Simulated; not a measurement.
Bh II, configuration [Rn] 5f14 6d4 7s2. Calculated with a radial shooting solver on a logarithmic mesh with Libxc functionals: scalar-relativistic Kohn-Sham, SCAN, spin-unpolarised, spherical densities, finite nucleus; meta-GGA in the generalised Kohn-Sham scheme; Fermi nuclear charge, rms radius 5.97 fm (estimated from 0.836 A^(1/3) + 0.57 fm).

Normalised radial functions P(r) = r R(r), r in bohr:

```
   r/bohr * 6p (the largest magnitude, 1.02, reaches the edge; | marks zero)
0.0008972                             *
  0.00145                             *
 0.002362                             *
 0.003817                             |*
 0.006218                             | *
  0.01013                             |  *
  0.01637                             |    *
  0.02667                             |    *
   0.0431                             | *
  0.07021                       *     |
   0.1135                        *    |
   0.1848                             |        *
   0.3011                             |*
   0.4866               *             |
   0.7927                             |           *
    1.281                             |                          *
    2.087                             |          *
    3.373                             |*
    5.494                             *
    8.951                             *
```

6p: eigenvalue -53.264 eV, 4 radial nodes at r = 0.0484, 0.137, 0.308, 0.671 bohr, <r> = 1.34 bohr, 90 % of the charge inside 1.93 bohr.

The calculation behind this took 0.19 s (wall time) on one thread (processor not recorded).
